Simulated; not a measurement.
Input and output for `B/C=[C](/[GaH2])[GeH3]`.

```yaml
crystal:
  periodic: [false, false, false]
  atoms:
    - {symbol: B, position_ang: [-1.926835, 0.700232, 0.550378]}
    - {symbol: C, position_ang: [-0.971739, -0.805591, 0.376774]}
    - {symbol: C, position_ang: [0.305386, -0.512580, 0.182899]}
    - {symbol: Ga, position_ang: [0.782233, -2.193764, -0.878612]}
    - {symbol: Ge, position_ang: [1.446545, 1.399034, 0.131575]}
    - {symbol: H, position_ang: [-3.375846, 0.714730, 0.662617]}
    - {symbol: H, position_ang: [-1.691137, 2.062050, 0.877966]}
    - {symbol: H, position_ang: [-1.819134, -1.530134, 0.067177]}
    - {symbol: H, position_ang: [2.453680, -2.205208, -1.245999]}
    - {symbol: H, position_ang: [0.304040, -3.338289, -0.403884]}
    - {symbol: H, position_ang: [0.973586, 1.999817, 1.425059]}
    - {symbol: H, position_ang: [2.857262, 0.797814, -0.176130]}
    - {symbol: H, position_ang: [0.983479, 2.284133, -1.080692]}
basis:
  gaussian: {orbitals: STO-3G}
magnetization: {spin_polarized: true, initial_magnetization: 0}
hamiltonian: {xc: {name: r2SCAN50}, dispersion: d3bj}
accuracy: high
output: {forces: true}
```

```sh
$ dft run in.yaml --threads 4 --pin off --events-out ev --progress --plain --max-ram 10444MiB
```

Shortened log:

```
Warning: the engine holds no damping parameters fitted to this dispersion correction and functional, so the run takes those fitted to r2scan50 beside the three-body term, which d3bj leaves out (hamiltonian.dispersion, under Limitations)
Functional definition: r2SCAN50
1047 factors; integrals over basis functions are off by at most 5.6e-9 eV
mean field evaluation 1: about -109825.4228 eV, gradient 3.5e2 eV
mean field evaluation 2: about -110056.5842 eV, gradient 9.1e1 eV
mean field evaluation 4: about -109983.4247 eV, gradient 1.3e2 eV
mean field evaluation 8: about -110472.6088 eV, gradient 6.3e0 eV
mean field evaluation 16: about -110473.2136 eV, gradient 5.7e-2 eV
mean field evaluation 32: about -110473.2156 eV, gradient 5.5e-3 eV
mean field evaluation 64: about -110474.4932 eV, gradient 1.7e-7 eV
mean field -110474.49955825 eV, -4059.8629764605 hartree, gradient 4.1e-8 eV, S^2 1.048103; 14 other end points of the search recorded, 0 dependent functions left out
reference -110474.49955906 eV, -4059.8629764903 hartree; 44, 44 occupied and 15, 15 virtual orbitals, 1047 factors
Total energy: -110474.62835095 eV, -4059.8677095047 hartree
Atom 0 at    -1.926835     0.700232     0.550378 Å, force    -3.838799     1.636502     2.889467 eV/Å
Atom 1 at    -0.971739    -0.805591     0.376774 Å, force    -7.578868     7.383522     0.290265 eV/Å
Atom 2 at     0.305386    -0.512580     0.182899 Å, force     3.391522    -1.192913    -2.866568 eV/Å
Atom 3 at     0.782233    -2.193764    -0.878612 Å, force     5.267209     4.460824    -1.187369 eV/Å
Atom 4 at     1.446545     1.399034     0.131575 Å, force    -1.761810    -2.825357    -0.759421 eV/Å
Atom 5 at    -3.375846     0.714730     0.662617 Å, force     5.089516    -0.843364    -0.962135 eV/Å
Atom 6 at    -1.691137     2.062050     0.877966 Å, force     0.499625    -4.889282    -1.502832 eV/Å
Atom 7 at    -1.819134    -1.530134     0.067177 Å, force     3.205571     0.087086     0.857850 eV/Å
Atom 8 at     2.453680    -2.205208    -1.245999 Å, force    -2.912638    -0.328466     0.551728 eV/Å
Atom 9 at     0.304040    -3.338289    -0.403884 Å, force    -1.132587    -2.802763     1.256003 eV/Å
Atom 10 at     0.973586     1.999817     1.425059 Å, force     1.286663    -0.514287    -1.519060 eV/Å
Atom 11 at     2.857262     0.797814    -0.176130 Å, force    -2.211476     1.432944     0.928345 eV/Å
Atom 12 at     0.983479     2.284133    -1.080692 Å, force     0.696072    -1.604445     2.023730 eV/Å
Dipole moment:     0.281115     0.261688    -0.042311 e Å
```

Run time 42 s (4 threads of an Intel Xeon 6975P-C on a shared host); peak host memory 0.66 GiB.
